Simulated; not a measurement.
Start from `BCC(C)=S` and change one atom or group to get `CBC(C)=S`.

PBE0-D4/def2-TZVP geometries, multiplicity 1. Each molecule was computed in one conformer, which needn't be the lowest.

```json
{"property": "HOMO–LUMO gap (PBE0/def2-TZVPP) / eV", "`BCC(C)=S`": "4.44"}
{"property": "size of the dipole moment (PBE/def2-TZVPP) / D", "`BCC(C)=S`": "2.79"}
{"property": "LUMO energy (ωB97M-V/def2-TZVPP) / eV", "`BCC(C)=S`": "0.22"}
{"property": "HOMO energy (PBE0/def2-TZVPP) / eV", "`BCC(C)=S`": "-6.25"}
{"property": "HOMO–LUMO gap (B3LYP/def2-TZVPP) / eV", "`BCC(C)=S`": "4.00"}
{"property": "HOMO–LUMO gap (ωB97M-V/def2-TZVPP) / eV", "`BCC(C)=S`": "8.69"}
```

Problem. Give the same properties after the change, and the shifts. (Estimate.)

Solution. The program gave:
```tsv
property	`CBC(C)=S`	shift
HOMO–LUMO gap (PBE0/def2-TZVPP) / eV	4.76	0.32
size of the dipole moment (PBE/def2-TZVPP) / D	2.21	-0.58
LUMO energy (ωB97M-V/def2-TZVPP) / eV	-0.09	-0.31
HOMO energy (PBE0/def2-TZVPP) / eV	-6.99	-0.74
HOMO–LUMO gap (B3LYP/def2-TZVPP) / eV	4.35	0.35
HOMO–LUMO gap (ωB97M-V/def2-TZVPP) / eV	9.03	0.34
```

With PBE0 the HOMO falls by 0.74 eV and the LUMO falls by 0.42 eV, so the gap widens by about 0.32 eV. PBE moves the HOMO by -0.82 eV and ωB97M-V by -0.63 eV. Dipoles are sizes alone; their direction can turn.

B3LYP here is the variant with VWN-RPA as its local correlation; programs differ in this.

Positive LUMOs are unbound, so they and the gaps depend on the basis.

Wall-clock times of runs on species here (12 atoms): PBE0-D4/def2-TZVPP single point (2 runs), 3.1 to 3.5 s each; wB97M-V/def2-TZVPP single point (2 runs), 12 to 14 s each; PBE0-D4/def2-TZVP relaxation (2 runs), 31 to 52 s each. They ran on 4 threads of Arm Neoverse V1. The hosts were shared with other jobs. The program was a development build.
